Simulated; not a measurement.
Abridged output of a molecular run:

```
Functional definition: HF
857 factors; integrals over basis functions are off by at most 1.3e-3 eV
mean field evaluation 1: about -6741.5276 eV, gradient 4.0e1 eV
mean field evaluation 2: about -6741.6897 eV, gradient 4.0e1 eV
mean field evaluation 4: about -6745.3613 eV, gradient 4.3e0 eV
mean field evaluation 8: about -6745.4296 eV, gradient 3.9e-1 eV
mean field -6745.43070389 eV, -247.8900061508 hartree, gradient 1.1e-6 eV, S^2 0.000000; 0 other end points of the search recorded, 0 dependent functions left out
5 core orbitals not correlated: weight in the atoms' cores, before any rotation towards them, 1.000 or more for the frozen orbitals, at most 0.000 for the correlated occupied ones
reference -6745.43070389 eV, -247.8900061508 hartree; 13, 13 occupied and 67, 67 virtual orbitals, 857 factors
second order -19.28909557 eV of doubles, -0.00000000 eV of singles
cycle   1  -19.33429783 eV  change   -4.5e-2 eV  update   1.0e-1
cycle   2  -19.81556929 eV  change   -4.8e-1 eV  update   3.0e-2
cycle   3  -19.93668935 eV  change   -1.2e-1 eV  update   1.6e-2
cycle   4  -19.92954074 eV  change    7.1e-3 eV  update   4.3e-3
cycle   5  -19.92827880 eV  change    1.3e-3 eV  update   2.1e-3
cycle   6  -19.92880398 eV  change   -5.3e-4 eV  update   6.4e-4
cycle   7  -19.92842737 eV  change    3.8e-4 eV  update   2.6e-4
cycle   8  -19.92836518 eV  change    6.2e-5 eV  update   7.3e-5
cycle   9  -19.92837816 eV  change   -1.3e-5 eV  update   2.7e-5
perturbative correction -0.68020730 eV, -0.0249971571 hartree
Total energy: -6766.03928935 eV, -248.6473576973 hartree
```

Its atoms:

```xyz
8

N    -1.753    0.222   -0.137
B    -0.391   -0.020   -0.151
N     0.704   -0.625   -0.874
C     1.011   -0.038    0.235
O     2.154    0.128    0.863
H    -2.362   -0.096   -0.870
H    -2.211    0.726    0.600
H     2.847   -0.298    0.332
```

Which basis set was used?
A. def2-TZVPPD
B. def2-TZVPP
C. cc-pV(T+d)Z
D. def2-SVP

D. It gives 85 functions.

Write the keys of the input that set method, charge and spin (a neutral closed shell needs none for the last two).


```yaml
correlation: {method: ccsd_t}
```

Wall times of runs on this molecule (8 atoms): CCSD(T)/def2-SVP single point, 3.9 s; CCSD(T)/def2-TZVPP single point, 87 s. They ran on 2 threads of Arm Neoverse V1. The hosts were shared with other jobs. The program was a development build.
